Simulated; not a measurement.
`C=C(C)[SiH2][SiH3]` and `C=C(C)BC` differ in one atom or group.

PBE0-D4/def2-TZVP geometries, multiplicity 1. Each molecule was computed in one conformer, which needn't be the lowest.

| property | `C=C(C)[SiH2][SiH3]` |
| --- | --- |
| HOMO energy (B3LYP/def2-TZVPP) / eV | -7.20 |
| HOMO energy (PBE/def2-TZVPP) / eV | -6.35 |
| HOMO–LUMO gap (ωB97M-V/def2-TZVPP) / eV | 11.11 |
| HOMO–LUMO gap (B3LYP/def2-TZVPP) / eV | 6.61 |
| size of the dipole moment (B3LYP/def2-TZVPP) / D | 0.83 |
| LUMO energy (B3LYP/def2-TZVPP) / eV | -0.59 |

(1) What does the change do to each property? (An estimate is asked.)

## Answers

(1) The program gave:
| property | `C=C(C)BC` | shift |
| --- | --- | --- |
| HOMO energy (B3LYP/def2-TZVPP) / eV | -7.50 | -0.30 |
| HOMO energy (PBE/def2-TZVPP) / eV | -6.67 | -0.32 |
| HOMO–LUMO gap (ωB97M-V/def2-TZVPP) / eV | 10.47 | -0.64 |
| HOMO–LUMO gap (B3LYP/def2-TZVPP) / eV | 5.82 | -0.79 |
| size of the dipole moment (B3LYP/def2-TZVPP) / D | 0.68 | -0.15 |
| LUMO energy (B3LYP/def2-TZVPP) / eV | -1.68 | -1.09 |

With PBE0 the HOMO falls by 0.31 eV and the LUMO falls by 1.08 eV, so the gap narrows by about 0.77 eV. PBE moves the HOMO by -0.32 eV and ωB97M-V by -0.40 eV. Dipoles are sizes alone; their direction can turn.

B3LYP here is the variant with VWN-RPA as its local correlation; programs differ in this.

Positive LUMOs are unbound, so they and the gaps depend on the basis.

Wall times of runs on species here (14 to 15 atoms): PBE0-D4/def2-TZVPP single point (2 runs), 2.5 to 4.8 s each; B97M-V/def2-TZVPP single point, 14 s; wB97M-V/def2-TZVPP single point (2 runs), 11 to 18 s each; PBE0-D4/def2-TZVP relaxation (2 runs), 55 to 82 s each; PBE0-D4/def2-TZVP vibrational analysis, 4.9 min. They ran on 4 threads of Arm Neoverse V2. The hosts were shared, so the times are rough. The program was a development build.
